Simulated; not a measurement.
Geometry optimisation, DFT LDA, scalar-relativistic, plane waves, PAW.

input.yaml

```yaml
crystal:
  lattice:
    - [7.53, 0.0, 0.0]
    - [-3.765, 6.521171, 0.0]
    - [0.0, 0.0, 13.0]
  atoms:
    - { symbol: B, position: [0.0, 0.0, 0.07692308] }
    - { symbol: "N", position: [0.22222222, 0.11111112, 0.07692308] }
    - { symbol: B, position: [1.0e-08, 0.33333335, 0.07692308] }
    - { symbol: "N", position: [0.22222223, 0.44444446, 0.07692308] }
    - { symbol: B, position: [1.0e-08, 0.6666667, 0.07692308] }
    - { symbol: "N", position: [0.22222224, 0.77777781, 0.07692308] }
    - { symbol: B, position: [0.33333333, 0.0, 0.07692308] }
    - { symbol: "N", position: [0.55555556, 0.11111112, 0.07692308] }
    - { symbol: B, position: [0.33333334, 0.33333335, 0.07692308] }
    - { symbol: "N", position: [0.55555557, 0.44444446, 0.07692308] }
    - { symbol: B, position: [0.33333335, 0.6666667, 0.07692308] }
    - { symbol: "N", position: [0.55555557, 0.77777781, 0.07692308] }
    - { symbol: B, position: [0.66666667, 0.0, 0.07692308] }
    - { symbol: "N", position: [0.88888889, 0.11111112, 0.07692308] }
    - { symbol: B, position: [0.66666667, 0.33333335, 0.07692308] }
    - { symbol: "N", position: [0.8888889, 0.44444446, 0.07692308] }
    - { symbol: B, position: [0.66666668, 0.6666667, 0.07692308] }
    - { symbol: "N", position: [0.88888891, 0.77777781, 0.07692308] }
    - { symbol: S, position: [0.74074077, 1.1481482, 0.20538462] }
    - { symbol: H, position: [0.53877403, 1.03023379, 0.22076923] }
    - { symbol: H, position: [0.77533567, 0.99229261, 0.22076923] }
basis:
  ecutwfc: 420.0
kpoints:
  mp_grid: { grid: [2, 2, 1] }
hamiltonian:
  xc: lda
scf:
  occupations: { method: fermi_dirac, width: 0.02 }
  lower_state_search: "off"
relax:
  f_tol: 0.03
  max_steps: 60
  adjacent_minimum: "off"
output:
  write_density: true
  write_potential: true
  elf: true
  volumetric_format: npy
```

Run as:

```bash
$ dft run input.yaml --threads 1 --pin off --max-ram 3072MiB --backend cpu --events-out ev --progress --plain --runs-dir out
```

Where does it end, and by what steps?

The forces met the threshold. The force dipped under the threshold on the way, but the program's further checks kept it going. Limits of this set-up: slab without dipole correction, no dispersion correction for a molecule that may bind weakly. After 31 steps the energy has fallen by 5.412 eV; S19 moved furthest, 2.59 Å. The start is strongly strained (largest force component 8 eV/Å), so its close contacts needn't be bonds. Parted: B13–S19.

```csv
step,energy less start (eV),largest force component (eV/Å),accepted
0,0.0000,8.108,yes
2,-3.9588,1.799,yes
4,-4.8143,0.975,yes
6,-5.2564,0.673,yes
8,-5.3745,0.150,yes
10,-5.3831,0.084,yes
12,-5.3875,0.028,yes
14,-5.3903,0.085,yes
16,-5.3929,0.092,yes
18,-5.3942,0.020,yes
20,-5.3952,0.018,yes
22,-5.3969,0.083,yes
24,-5.4035,0.098,yes
26,-5.4086,0.169,yes
28,-5.4086,0.169,yes
30,-5.4112,0.061,yes
31,-5.4116,0.022,yes
```

```xyz
21
Lattice="7.5300 0.0000 0.0000 -3.7650 6.5212 0.0000 0.0000 0.0000 13.0000" Properties=species:S:1:pos:R:3
B 0.158 0.215 0.862
N 1.413 0.939 0.859
B -1.097 2.388 0.861
N 0.158 3.112 0.859
B -2.353 4.560 0.863
N -1.097 5.286 0.870
B 2.669 0.217 0.858
N 3.923 0.939 0.845
B 1.413 2.388 0.860
N 2.668 3.112 0.857
B 0.159 4.559 0.860
N 1.413 5.286 0.866
B 5.177 0.217 0.856
N 6.433 0.939 0.861
B 3.923 2.387 0.856
N 5.178 3.113 0.860
B 2.669 4.560 0.859
N 3.923 5.286 0.864
S 0.214 5.739 4.270
H -0.722 5.536 3.307
H 1.199 5.547 3.356
```

Time of the run: 4 min on 1 thread of Arm Neoverse V1 (shared host), peak memory 0.67 GiB.
